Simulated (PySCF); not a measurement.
Intended: CH4F2OSi (SMILES C[Si](O)(F)F), singlet, geometry from GFN2-xTB, CASSCF(6,4)/6-31G (PySCF).

PySCF was given this input:
```python
from pyscf import gto, scf, mcscf
import numpy

mol = gto.M(
    atom='''
C     1.75134802   -0.01003860   -0.62242699
Si   -0.01704949   -0.01184987   -0.00590827
O    -0.87700248   -1.11492948   -0.79118722
F    -0.73172445    1.41838748   -0.12820296
F    -0.13612802   -0.25829367    1.57412678
H     2.22928518   -0.96827422   -0.44462918
H     2.33657009    0.75294384   -0.11740230
H     1.79488772    0.18778604   -1.68873917
H    -1.80344616   -1.26773430   -0.61576821
''',
    basis='6-31g',
    verbose=3,
)

mf = scf.RHF(mol)
mf.kernel()
mc = mcscf.CASSCF(mf, 6, 4)
mc.fix_spin_(ss=0.0)
mc.kernel()
occ = numpy.linalg.eigvalsh(mc.fcisolver.make_rdm1(mc.ci, mc.ncas, mc.nelecas))[::-1]
ss = mc.fcisolver.spin_square(mc.ci, mc.ncas, mc.nelecas)[0]
print('natural occupations', occ.round(4), ' <S^2>', round(ss, 4))
```

Output, abridged:

```
converged SCF energy = -602.884835390708
CASSCF energy = -602.931189796353
CASCI E = -602.931189796353  E(CI) = -6.49409868823579  S^2 = 0.0000000
natural occupations [1.9824e+00 1.9800e+00 1.9500e-02 1.6800e-02 9.0000e-04 4.0000e-04]  <S^2> 0.0
```

### Question
Why isn't this the intended calculation, and what should change?

### Answer
The numbers of orbitals and electrons are swapped; PySCF takes orbitals first. The run ends without an error, but with the wrong result: -602.93119 Eh against -602.90543 Eh for the correct input (-16.17 kcal/mol). Mend: CASSCF(mf, 4, 6).
```diff
 mf.kernel()
-mc = mcscf.CASSCF(mf, 6, 4)
+mc = mcscf.CASSCF(mf, 4, 6)
 mc.fix_spin_(ss=0.0)
```
